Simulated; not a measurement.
Reaction (redistribution): `C[SiH2][SiH](C)F` + `O[SiH](S)CCl` → `C[SiH](F)[SiH2]O` + `C[SiH](S)CCl`

Calculated with an electronic-structure code (gas phase, PBE0-D4/def2-TZVP geometries, no zero-point term in ΔE). CBS: MP2 limit from def2 TZ/QZ plus the TZ coupled-cluster correction, frozen cores. DFT in def2-TZVPP. B3LYP here is the variant with VWN-RPA as its local correlation; programs differ in this. Each species was taken in one conformer, which may not be the lowest.

```tsv
level	ΔE (kJ/mol)
B3LYP-D4	18.2
ωB97X-V	18.3
```

Question: What does CCSD(T)/CBS give? (Estimate.)

Answer: The calculation gave: +18.1 kJ/mol. The listed levels differ from it by 0.1, 0.2 kJ/mol.

Largest T1 diagnostic among the species: 0.012.

CCSD(T)/CBS has its own doubt, a few kJ/mol and more with outer-core shells, so smaller differences from it don't rank the levels.

Wall-clock times of runs on species here: CCSD(T)/def2-TZVPP single point (4 runs), 2.4 to 7.3 min each. They ran on 4 threads of various AMD EPYC and Arm Neoverse processors (where recorded). Some shared hosts; development build.
